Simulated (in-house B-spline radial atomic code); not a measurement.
Inner levels of lawrencium as electrons are removed. A shift is the extra binding of the orbital against the neutral atom ([Rn] 5f14 7s2 7p1). Computed with a B-spline radial code for spherical atoms: non-relativistic Hartree-Fock, average of the configuration, point nuclei.

This level leaves out relativity, spin-orbit splitting included, which matters for heavy ions.

```csv
ion,configuration,shift of 2s (eV),shift of 3d (eV),shift of 3s (eV),radius of 2s (bohr),radius of 3d (bohr),radius of 3s (bohr),Σ<r²> (bohr²),change of density at nucleus (bohr⁻³)
Lr34+,[Xe] 4f14 5d1,1071.23,1058.15,1052.59,0.061105,0.12294,0.15047,7.0218,321.78
Lr35+,[Xe] 4f14,1122.59,1107.7,1101.5,0.061104,0.12292,0.15044,6.5723,365.04
Lr36+,[Kr] 4d10 4f14 5s2 5p5,1175.1,1158.42,1151.54,0.061101,0.12289,0.15042,6.1541,412.28
Lr37+,[Kr] 4d10 4f14 5s2 5p4,1228.18,1209.67,1202.08,0.061099,0.12287,0.1504,5.7442,460.39
Lr38+,[Kr] 4d10 4f14 5s2 5p3,1281.85,1261.43,1253.13,0.061096,0.12285,0.15037,5.3422,509.32
Lr39+,[Kr] 4d10 4f14 5s2 5p2,1336.09,1313.72,1304.67,0.061093,0.12282,0.15035,4.9481,559.15
Lr40+,[Kr] 4d10 4f14 5s2 5p1,1390.91,1366.53,1356.71,0.06109,0.1228,0.15032,4.5614,609.81
Lr41+,[Kr] 4d10 4f14 5s2,1446.3,1419.85,1409.25,0.061088,0.12277,0.1503,4.1821,661.33
Lr42+,[Kr] 4d10 4f14 5s1,1501.65,1473.8,1461.84,0.061087,0.12275,0.1503,3.8173,-267.76
Lr43+,[Kr] 4d10 4f14,1557.54,1528.25,1514.88,0.061086,0.12272,0.15029,3.4591,-1221.11
Lr44+,[Kr] 4d10 4f13,1650.77,1620.32,1606.02,0.061088,0.12265,0.15021,3.3346,-1150.74
Lr45+,[Kr] 4d10 4f12,1745.45,1713.71,1698.41,0.061089,0.12257,0.15013,3.2138,-1078.42
Lr46+,[Kr] 4d10 4f11,1841.57,1808.43,1792.04,0.06109,0.12249,0.15004,3.0966,-1004.18
Lr47+,[Kr] 4d10 4f10,1939.14,1904.45,1886.9,0.061091,0.1224,0.14995,2.9827,-928.01
Lr48+,[Kr] 4d10 4f9,2038.15,2001.77,1982.98,0.061093,0.12231,0.14986,2.8721,-849.88
Lr49+,[Kr] 4d10 4f8,2138.59,2100.39,2080.27,0.061094,0.12222,0.14976,2.7646,-769.85
Lr50+,[Kr] 4d10 4f7,2240.47,2200.3,2178.76,0.061095,0.12212,0.14966,2.6601,-687.86
Lr51+,[Kr] 4d10 4f6,2343.77,2301.49,2278.44,0.061096,0.12202,0.14955,2.5585,-603.97
Lr52+,[Kr] 4d10 4f5,2448.49,2403.95,2379.31,0.061097,0.12192,0.14945,2.4596,-518.12
```

Cost: 20 timed runs behind this took 0.06 to 0.26 s of wall time each (median 0.09 s), on one thread (processor not recorded).
